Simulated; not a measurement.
System: C2H4OS, charge 0, singlet. C2H4OS (SMILES C1SCO1).
B3LYP-D3(BJ)/def2-TZVP minimum from the program:
```
O
C 1 1.4261
H 2 1.0914 1 112.03
H 2 1.0914 3 110.61 1 125.76
C 1 1.4261 2 99.30 3 -117.51
H 5 1.0914 1 112.03 2 117.51
H 5 1.0914 6 110.61 1 -125.76
S 5 1.8456 6 113.52 7 -128.94
```
Charge 0, spin multiplicity 1.

Total energies in hartree. Radicals and triplets start from unrestricted determinants; spin-orbit coupling is neglected. Correlated methods leave the cores frozen. No relativity. For partners of very few electrons the exact lower level stands in for a higher one.

| species | HF/cc-pV(T+d)Z | CCSD(T)/cc-pV(T+d)Z | HF/cc-pV(Q+d)Z | CCSD(T)/cc-pV(Q+d)Z | CCSD(T)/cc-pV(D+d)Z | CCSDT(Q)/cc-pV(D+d)Z |
|---|---|---|---|---|---|---|
| 1: C2H4OS (SMILES O1CSC1) | -550.47889 | -551.28702 | -550.49334 | -551.35237 | -551.06472 | -551.06716 |
| 2: C (triplet) | -37.69157 | -37.78076 | -37.69331 | -37.78654 | -37.76038 | -37.76071 |
| 3: O (triplet) | -74.81176 | -74.97396 | -74.81729 | -74.99357 | -74.90995 | -74.91013 |
| 4: S (triplet) | -397.50938 | -397.65444 | -397.51264 | -397.66785 | -397.60412 | -397.60456 |
| 5: H (doublet) | -0.49981 | -0.49981 | -0.49995 | -0.49995 | -0.49928 | -0.49928 |

### Question
Work out the atomisation energy (electronic, to ground-state atoms) in kJ/mol: take Hartree-Fock from cc-pV(Q+d)Z, extrapolate the CCSD(T) correlation energy as X^-3 (X = 3, 4), and add CCSDT(Q) - CCSD(T) in cc-pV(D+d)Z. 1 hartree = 2625.5 kJ/mol.

### Answer

Species 1: correlation (64·(-0.85903) - 27·(-0.80813))/37 = -0.89617; step -0.00244; E1 = -550.49334 + (-0.89617) + (-0.00244) = -551.39195
Species 2: correlation (64·(-0.09323) - 27·(-0.08919))/37 = -0.09618; step -0.00033; E2 = -37.69331 + (-0.09618) + (-0.00033) = -37.78982
Species 3: correlation (64·(-0.17628) - 27·(-0.16220))/37 = -0.18655; step -0.00018; E3 = -74.81729 + (-0.18655) + (-0.00018) = -75.00402
Species 4: correlation (64·(-0.15521) - 27·(-0.14506))/37 = -0.16262; step -0.00044; E4 = -397.51264 + (-0.16262) + (-0.00044) = -397.67570
Species 5: correlation (64·(0.00000) - 27·(0.00000))/37 = 0.00000; step +0.00000; E5 = -0.49995 + (0.00000) + (+0.00000) = -0.49995
-1·E1 +2·E2 +1·E3 +1·E4 +4·E5 = 1.13279 hartree = 2974.1 kJ/mol.
